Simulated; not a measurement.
Lv, 116 electrons, occupied as [Rn] 5f14 6d10 7s2 7p4 (a chosen configuration; the ground configuration is not known). Calculated with a radial shooting solver on a logarithmic mesh with Libxc functionals: scalar-relativistic Kohn-Sham, r2SCAN, spin-unpolarised, spherical densities, finite nucleus; meta-GGA in the generalised Kohn-Sham scheme; Fermi nuclear charge, rms radius 6.12 fm (estimated from 0.836 A^(1/3) + 0.57 fm); hard spherical wall at 20 bohr.

Normalised radial functions P(r) = r R(r), r in bohr:

| r | 7s |
|---|---|
| 0.0009603 | 0.0725 |
| 0.001322 | 0.0809 |
| 0.001807 | 0.0874 |
| 0.002488 | 0.0904 |
| 0.003426 | 0.0869 |
| 0.004718 | 0.0735 |
| 0.006498 | 0.0466 |
| 0.008949 | 0.0043 |
| 0.01232 | -0.0499 |
| 0.01697 | -0.1020 |
| 0.02318 | -0.1245 |
| 0.03193 | -0.0858 |
| 0.04397 | 0.0252 |
| 0.06055 | 0.1480 |
| 0.08339 | 0.1489 |
| 0.1148 | -0.0424 |
| 0.1581 | -0.2288 |
| 0.2178 | -0.0813 |
| 0.2975 | 0.2623 |
| 0.4097 | 0.2080 |
| 0.5642 | -0.2973 |
| 0.777 | -0.4103 |
| 1.07 | 0.1835 |
| 1.474 | 0.7707 |
| 2.029 | 0.7956 |
| 2.795 | 0.4594 |
| 3.818 | 0.1670 |
| 5.258 | 0.0341 |
| 7.241 | 0.0031 |
| 9.972 | 0.0001 |

7s: eigenvalue -22.172 eV, 6 radial nodes at r = 0.00920, 0.0414, 0.109, 0.234, 0.472, 0.988 bohr, <r> = 1.97 bohr, 90 % of the charge inside 2.83 bohr.

Time and hardware: the run behind this took 0.14 s of wall time on one thread (processor not recorded).
